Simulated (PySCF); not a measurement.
Orbital gap (eV) of eight compounds of closed-shell metals: PBE beside PBE0, computed with PySCF for isolated molecules in the bases named; differences from unrounded values. The eight are the first of their class met in an unordered collection, after screening for sound electronic states; none was chosen by its value. Each molecule has one DFT geometry for both levels.

| molecule | basis | PBE0 |
|---|---|---|
| Mg(Me)(SMe) (C2H6MgS), SMILES [Mg]([S]C)[CH3] | def2-TZVP | 5.43 |
| Al(H)(Cl)(Et) (C2H6AlCl), SMILES C[CH2][AlH][Cl] | def2-TZVP | 6.63 |
| Al(F)2(OSiH3) (AlF₂H₃OSi), SMILES [F][Al]([O][SiH3])[F] | def2-TZVP | 7.86 |
| AlAsFH3O, SMILES [OH][Al]([F])[AsH2] | def2-TZVP | 7.02 |
| Ga(F)2(OH)(SH2) (F2GaH3OS), SMILES S.[OH][Ga]([F])[F] (of its parts, which are bonded in the computed structure), neutral, multiplicity 1 | def2-TZVP | 8.03 |
| Ga(H)2(Me)(OH2) (CH7GaO), SMILES O.[CH3][GaH2] (of its parts, which are bonded in the computed structure), neutral, multiplicity 1 | def2-TZVPD | 6.50 |
| Ga(H)(Br)(OMe) (CH4BrGaO), SMILES C[O][GaH][Br] | def2-TZVP | 6.92 |
| Al(F)(Br)(vinyl) (C₂H₃AlBrF), SMILES C=[CH][Al]([F])[Br] | def2-TZVP | 6.89 |

Task: Estimate the PBE values and say how PBE differs from PBE0 over the set. (The exact figures need the calculation; the answer reports its results.)

Result: 
```csv
molecule,PBE,difference
"Mg(Me)(SMe) (C2H6MgS), SMILES [Mg]([S]C)[CH3]",3.60,-1.83
"Al(H)(Cl)(Et) (C2H6AlCl), SMILES C[CH2][AlH][Cl]",4.61,-2.02
"Al(F)2(OSiH3) (AlF₂H₃OSi), SMILES [F][Al]([O][SiH3])[F]",5.50,-2.36
"AlAsFH3O, SMILES [OH][Al]([F])[AsH2]",5.16,-1.86
"Ga(F)2(OH)(SH2) (F2GaH3OS), SMILES S.[OH][Ga]([F])[F] (of its parts, which are bonded in the computed structure), neutral, multiplicity 1",5.33,-2.70
"Ga(H)2(Me)(OH2) (CH7GaO), SMILES O.[CH3][GaH2] (of its parts, which are bonded in the computed structure), neutral, multiplicity 1",4.51,-1.99
"Ga(H)(Br)(OMe) (CH4BrGaO), SMILES C[O][GaH][Br]",4.72,-2.21
"Al(F)(Br)(vinyl) (C₂H₃AlBrF), SMILES C=[CH][Al]([F])[Br]",4.87,-2.02
```
PBE lies below PBE0 in 8 and above it in 0 of the eight; the mean signed difference is -2.12 and the largest -2.70 eV.
